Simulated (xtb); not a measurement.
C$_{8}$H$_{9}$, charge +1, singlet, geometry from GFN2-xTB (a state made from the parent by changing its charge); GFN2-xTB (xtb).

Here is a job for xtb.
```
$ xtb mol.xyz --gfn 2 --chrg 1 --etemp 10000 --json

# file mol.xyz
17

C     -2.84464279     0.04649701     0.04060644
C     -1.48483725     0.02225562     0.02242319
C     -0.76721335    -1.12416684    -0.46941049
C      0.59476820    -1.13705917    -0.48473511
C      1.33864793    -0.02942992    -0.01831570
C      2.80491693    -0.04042694    -0.03932069
C      0.64740215     1.10710817     0.46627047
C     -0.71265377     1.14338300     0.49109166
H     -3.42911114    -0.79014362    -0.31122033
H     -3.38924429     0.90372228     0.40659655
H     -1.33265729    -1.97290228    -0.82446482
H      1.12585374    -2.00167110    -0.85463579
H      3.21163936    -1.01549099    -0.29212431
H      3.20888197     0.29839456     0.91641367
H      3.16210023     0.68717761    -0.77495889
H      1.22144110     1.95096191     0.82007961
H     -1.23723184     2.01098602     0.86265594
```

Question: Write the output that xtb gives for this input, abridged.

Answer: 
```
   ID    Z sym.   atoms
    1    6 C      1-8
    2    1 H      9-17

           -------------------------------------------------
          |                Calculation Setup                |
           -------------------------------------------------

           -------------------------------------------------
          |                 G F N 2 - x T B                 |
           -------------------------------------------------

          ...................................................
          :                      SETUP                      :
          :.................................................:
          :  # basis functions                  41          :
          :  # atomic orbitals                  41          :
          :  # shells                           25          :
          :  # electrons                        40          :
          :  max. iterations                   250          :
          :  Hamiltonian                  GFN2-xTB          :
          :  restarted?                      false          :
          :  GBSA solvation                  false          :
          :  PC potential                    false          :
          :  electronic temp.        10000.0000000     K    :
          :  accuracy                    1.0000000          :
          :  -> integral cutoff          0.2500000E+02      :
          :  -> integral neglect         0.1000000E-07      :
          :  -> SCF convergence          0.1000000E-05 Eh   :
          :  -> wf. convergence          0.1000000E-03 e    :
          :  Broyden damping             0.4000000          :
          :  net charge                          1          :
          :  unpaired electrons                  0          :
          ...................................................

 iter      E             dE          RMSdq      gap      omega  full diag
   1    -21.6818694 -0.216819E+02  0.453E+00    2.47       0.0  T
   2    -21.6974055 -0.155361E-01  0.263E+00    2.44       1.0  T
   3    -21.6814392  0.159663E-01  0.983E-01    2.29       1.0  T
   4    -21.6944584 -0.130192E-01  0.475E-01    2.49       1.0  T
   5    -21.6992036 -0.474524E-02  0.184E-01    2.36       1.0  T
   6    -21.7000753 -0.871681E-03  0.446E-02    2.42       1.0  T
   7    -21.7000772 -0.191863E-05  0.253E-02    2.41       1.0  T
   8    -21.7000802 -0.298639E-05  0.643E-03    2.41       3.8  T
   9    -21.7000811 -0.898340E-06  0.169E-03    2.41      14.4  T
  10    -21.7000811 -0.237582E-07  0.884E-04    2.41      27.4  T
  11    -21.7000811 -0.911007E-08  0.297E-04    2.41      81.6  T

   *** convergence criteria satisfied after 11 iterations ***

         :::::::::::::::::::::::::::::::::::::::::::::::::::::
         ::                     SUMMARY                     ::
         :::::::::::::::::::::::::::::::::::::::::::::::::::::
         :: total energy             -21.292759359422 Eh    ::
         :: gradient norm              0.038701110624 Eh/a0 ::
         :: HOMO-LUMO gap              2.412796386999 eV    ::
         ::.................................................::
         :: SCC energy               -21.700072347936 Eh    ::
         :: -> isotropic ES            0.083851263798 Eh    ::
         :: -> anisotropic ES         -0.018222483562 Eh    ::
         :: -> anisotropic XC          0.018522187270 Eh    ::
         :: -> dispersion             -0.011282349602 Eh    ::
         :: repulsion energy           0.407312988514 Eh    ::
         :: add. restraining           0.000000000000 Eh    ::
         :: total charge               1.000000000031 e     ::
         :::::::::::::::::::::::::::::::::::::::::::::::::::::

           -------------------------------------------------
          |                Property Printout                |
           -------------------------------------------------

    * Orbital Energies and Occupations

         #    Occupation            Energy/Eh            Energy/eV
[...]
        30                          0.0070988               0.1932
        31                          0.0237369               0.6459
       ...                                ...                  ...
        41                          0.4884820              13.2923
      -------------------------------------------------------------
                  HL-Gap            0.0886686 Eh            2.4128 eV
             Fermi-level           -0.5267503 Eh          -14.3336 eV

     #   Z          covCN         q      C6AA      α(0)
     1   6 C        2.851    -0.055    29.353     8.880
     2   6 C        2.960     0.060    26.658     8.469
     3   6 C        2.916    -0.002    28.078     8.689
     4   6 C        2.910    -0.006    28.174     8.704
     5   6 C        2.965     0.063    26.594     8.459
     6   6 C        3.760    -0.123    22.907     6.823
     7   6 C        2.911    -0.008    28.209     8.709
     8   6 C        2.915    -0.002    28.084     8.690
     9   1 H        0.926     0.123     1.589     1.971
    10   1 H        0.926     0.123     1.589     1.971
    11   1 H        0.926     0.114     1.660     2.015
    12   1 H        0.926     0.112     1.683     2.029
    13   1 H        0.925     0.116     1.643     2.004
    14   1 H        0.924     0.127     1.558     1.952
    15   1 H        0.924     0.133     1.515     1.925
    16   1 H        0.926     0.111     1.684     2.030
    17   1 H        0.926     0.114     1.662     2.016

 Mol. C6AA /au·bohr⁶  :       2826.146917
 Mol. C8AA /au·bohr⁸  :      69770.306372
 Mol. α(0) /au        :         85.335257

Wiberg/Mayer (AO) data.
largest (>0.10) Wiberg bond orders for each atom

 ---------------------------------------------------------------------------
     #   Z sym  total        # sym  WBO       # sym  WBO       # sym  WBO
 ---------------------------------------------------------------------------
     1   6 C    3.372 --     2 C    1.454    10 H    0.933     9 H    0.933
     2   6 C    3.837 --     1 C    1.454     3 C    1.164     8 C    1.161
     3   6 C    3.646 --     4 C    1.473     2 C    1.164    11 H    0.926
     4   6 C    3.763 --     3 C    1.473     5 C    1.270    12 H    0.924
     5   6 C    3.664 --     4 C    1.270     7 C    1.260     6 C    1.056
     6   6 C    3.822 --     5 C    1.056    13 H    0.934    14 H    0.907
                            15 H    0.892
     7   6 C    3.761 --     8 C    1.482     5 C    1.260    16 H    0.925
     8   6 C    3.652 --     7 C    1.482     2 C    1.161    17 H    0.926
     9   1 H    0.948 --     1 C    0.933
    10   1 H    0.948 --     1 C    0.933
    11   1 H    0.948 --     3 C    0.926
    12   1 H    0.947 --     4 C    0.924
    13   1 H    0.946 --     6 C    0.934
    14   1 H    0.932 --     6 C    0.907
    15   1 H    0.923 --     6 C    0.892
    16   1 H    0.947 --     7 C    0.925
    17   1 H    0.948 --     8 C    0.926
 ---------------------------------------------------------------------------

Topologies differ in total number of bonds
Writing topology from bond orders to xtbtopo.mol

molecular dipole:
                 x           y           z       tot (Debye)
 q only:        0.247       0.043      -0.012
   full:        0.229       0.060      -0.014       0.603
molecular quadrupole (traceless):
                xx          xy          yy          xz          yz          zz
 q only:       17.392       0.179      -4.458      -0.402       4.377     -12.934
  q+dip:       18.442       0.372      -2.575      -0.423       6.861     -15.866
   full:       16.919       0.345      -3.715      -0.406       4.897     -13.204

           -------------------------------------------------
          | TOTAL ENERGY              -21.292759359422 Eh   |
          | GRADIENT NORM               0.038701110624 Eh/α |
          | HOMO-LUMO GAP               2.412796386999 eV   |
           -------------------------------------------------

normal termination of xtb
```
